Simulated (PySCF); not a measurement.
Screening by computed properties: pick the candidate that meets the target.

Each SMILES stands for a single optimised conformer of the isolated species, non-relativistic unless stated. Electronic properties by PySCF.

The conformers computed, where there is a choice (atom-mapped SMILES and torsion angles):
- `[CH2:1]=[CH:2][O:3][CH2:4][CH2:5][CH2:6][CH3:7]`: C1–C2–O3–C4 0°, C2–O3–C4–C5 -179°, O3–C4–C5–C6 180°, C4–C5–C6–C7 180°
- `[CH3:1][CH2:2][CH2:3][CH2:4][Br:5]`: C1–C2–C3–C4 -178°, C2–C3–C4–Br5 -179°
- `[CH3:1][C:2]([CH3:3])([C:4]#[N:5])[CH2:6][CH:7]([Cl:8])[Cl:9]`: C1–C2–C6–C7 -68°, C2–C6–C7–Cl8 -162°
- `[CH3:1][P:2]([c:3]1[cH:4][cH:5][cH:6][cH:7][cH:8]1)[c:9]1[cH:10][cH:11][cH:12][cH:13][cH:14]1`: C1–P2–C3–C4 162°, C1–P2–C9–C10 -67°

The conformers of `OC1CCCCC1` and `COC1CCCC1` aren't listed.

(1) Wanted: lowest triplet excitation (Tamm–Dancoff) above 5 eV (TDA B3LYP/def2-SVPD) and vertical ionisation energy above 10.4 eV (ΔSCF B3LYP/def2-SVPD), at PBE0-D3(BJ)/def2-SVP geometries. Which candidate meets both?
A. `C=COCCCC`
B. `OC1CCCCC1`
C. `CC(C)(C#N)CC(Cl)Cl`
D. `C(Br)CCC`

(2) Wanted: lowest singlet excitation between 5 eV and 6.65 eV (TDDFT B3LYP/def2-SVPD) and HOMO–LUMO gap below 7 eV (B3LYP/def2-SVPD), at PBE0-D3(BJ)/def2-SVP geometries. Which candidate meets both?
A. `CCCCBr`
B. `C=COCCCC`
C. `CP(c1ccccc1)c1ccccc1`
D. `C1(CCCCC1)O`
E. `COC1CCCC1`

(3) Wanted: electronic spatial extent ⟨r²⟩ about the centre of nuclear charge below 1600 bohr² (B3LYP/def2-SVPD) and HOMO energy below -7 eV (B3LYP/def2-SVPD), at PBE0-D3(BJ)/def2-SVP geometries. Which candidate meets both?
A. `C=COCCCC`
B. `C(#N)C(C)(CC(Cl)Cl)C`
C. `CCCCBr`
D. `CP(C1=CC=CC=C1)C1=CC=CC=C1`

Answers

(1) C. Computed values:
```csv
species,lowest triplet excitation (Tamm–Dancoff),vertical ionisation energy
C=COCCCC,4.44 eV,8.87 eV
C(Br)CCC,5.45 eV,10.12 eV
CC(C)(C#N)CC(Cl)Cl,6.11 eV,10.58 eV
OC1CCCCC1,6.50 eV,9.61 eV
```

(2) B. Computed values:
| species | lowest singlet excitation | HOMO–LUMO gap |
| --- | --- | --- |
| CP(c1ccccc1)c1ccccc1 | 4.37 eV | 5.18 eV |
| CCCCBr | 6.04 eV | 7.22 eV |
| C=COCCCC | 6.15 eV | 6.91 eV |
| COC1CCCC1 | 6.59 eV | 7.47 eV |
| C1(CCCCC1)O | 6.71 eV | 7.79 eV |

(3) C. Computed values:
| species | electronic spatial extent ⟨r²⟩ about the centre of nuclear charge | HOMO energy |
| --- | --- | --- |
| CCCCBr | 1243 bohr² | -7.58 eV |
| C=COCCCC | 1346 bohr² | -6.47 eV |
| C(#N)C(C)(CC(Cl)Cl)C | 1859 bohr² | -8.58 eV |
| CP(C1=CC=CC=C1)C1=CC=CC=C1 | 3336 bohr² | -6.07 eV |

Timing: 6 timed runs behind this (TDDFT B3LYP/def2-SVPD; inputs of 14 to 27 atoms) took 83 s to 14 min of wall time each (median 2 min), on one thread of Arm Neoverse N1 or Arm Neoverse V2 (where recorded). Some hosts were shared with other jobs, which can slow a run.
